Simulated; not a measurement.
All-electron atom: Hs3+ in [Rn] 5f14 6d4 7s1 (the NIST ground configuration). All-electron calculation, Dirac Kohn-Sham, exchange-only PBE, spin-unpolarised, spherical densities, point nucleus; open shells are shared between the two j in proportion to 2j + 1. Program: a radial shooting solver on a logarithmic mesh with Libxc functionals.

Radial electron density D(r) = 4 pi r^2 rho(r):

```
   r/bohr * D(r) (the largest magnitude, 217, reaches the edge; | marks zero)
 0.001411 |                     *
 0.001656 |                        *
 0.001944 |                            *
 0.002263 |                               *
 0.002655 |                                   *
 0.003116 |                                      *
 0.003657 |                                          *
 0.004291 |                                            *
 0.005036 |                                              *
 0.005862 |                                               *
  0.00688 |                                               *
 0.008073 |                                             *
 0.009474 |                                           *
  0.01112 |                                         *
  0.01305 |                                        *
  0.01531 |                                        *
  0.01782 |                                         *
  0.02092 |                                             *
  0.02455 |                                                  *
  0.02881 |                                                     *
   0.0338 |                                                      *
  0.03967 |                                                    *
  0.04618 |                                                *
  0.05419 |                                             *
   0.0636 |                                             *
  0.07463 |                                                  *
  0.08758 |                                                      *
   0.1028 |                                                      *
   0.1196 |                                               *
   0.1404 |                                        *
   0.1648 |                                     *
   0.1934 |                                        *
   0.2269 |                                          *
   0.2663 |                                     *
     0.31 |                            *
   0.3638 |                   *
   0.4269 |                *
    0.501 |                *
   0.5879 |               *
   0.6899 |             *
   0.8096 |         *
   0.9425 |       *
    1.106 |    *
    1.298 |   *
    1.523 | *
    1.787 | *
    2.098 |*
    2.442 |*
    2.866 *
    3.363 *
    3.946 *
    4.631 *
    5.435 *
    6.327 *
```

D(r) has 5 maxima, at r = 0.00610, 0.0327, 0.0941, 0.223, 0.513 bohr, and minima at 0.0141, 0.0573, 0.162, 0.448 bohr, inside which lie 2.20, 10.59, 30.24, 63.73 electrons.

The calculation behind this took 0.34 s on one thread (processor not recorded).
